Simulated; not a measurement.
Reactions of ClGeH₃O₃ (`[OH][Ge]([OH])([OH])[Cl]`).

Calculated with an electronic-structure code (gas phase, PBE0-D4/def2-TZVP geometries, no zero-point term in ΔE). CCSD(T)/CBS adds triple-zeta CCSD(T) − MP2 to the extrapolated MP2 energy (def2 sets, frozen cores). This one scheme is used for every species. def2 core potentials past Kr. For Ge, Sn outer-core shells are correlated without core-valence functions, which leaves a few kJ/mol of doubt a bond. Scalar relativity is left out up to krypton. Each species was taken in one conformer, which may not be the lowest.

Q: Order these by ΔE at CCSD(T)/CBS, lowest first. (Estimate.)
A. `[OH][Ge]([OH])([OH])[Cl]` + `N#CC[SiH3]` → `[OH][Ge]([OH])([OH])[SiH3]` + `N#CCCl`
B. `[OH][Ge]([OH])([OH])[Cl]` + `COC(C)(O)F` → `[OH][Ge]([OH])([OH])[OH]` + `COC(C)(F)Cl`
C. `[OH][Ge]([OH])([OH])[Cl]` + `N[SiH2][SiH](N)Cl` → `[OH][Ge]([OH])([Cl])[Cl]` + `N[SiH2][SiH](N)O`
D. `[OH][Ge]([OH])([OH])[Cl]` + `O[SiH](O)[GeH3]` → `[OH][GeH]([OH])[Cl]` + `[OH][GeH2][SiH](O)O`
E. `[OH][Ge]([OH])([OH])[Cl]` + `C[SiH](C)[SnH3]` → `[CH3][Ge]([OH])([OH])[Cl]` + `C[SiH](O)[SnH3]`
F. `[OH][Ge]([OH])([OH])[Cl]` + `O[SiH2]F` → `[OH][GeH]([OH])[Cl]` + `O[SiH](O)F`
G. `[OH][Ge]([OH])([OH])[Cl]` + `C=CC[SiH3]` → `[OH][Ge]([OH])([SiH3])[Cl]` + `C=CCO`
H. `[OH][Ge]([OH])([OH])[Cl]` + `C[Si]S` → `[OH][Ge]([OH])([SH])[Cl]` + `C[Si]O`

A: F (-0.86 eV), E (-0.56 eV), H (-0.22 eV), C (-0.12 eV), D (+0.15 eV), B (+0.57 eV), G (+1.06 eV), A (+1.52 eV).

Largest T1 diagnostic: 0.014, for `C[Si]S`.

Wall-clock times of runs on species here (6 to 14 atoms): PBE0-D4/def2-TZVP relaxation (24 runs), 8 to 70 s each on 2 to 4 threads, plus one NVIDIA H100 GPU for 5 of the runs; PBE0-D4/def2-TZVP vibrational analysis (18 runs), 27 s to 8.4 min each on 2 to 4 threads. They ran on various AMD EPYC, Arm Neoverse and Intel Xeon processors (where recorded). Some hosts and some GPUs were shared with other jobs. The program was a development build.
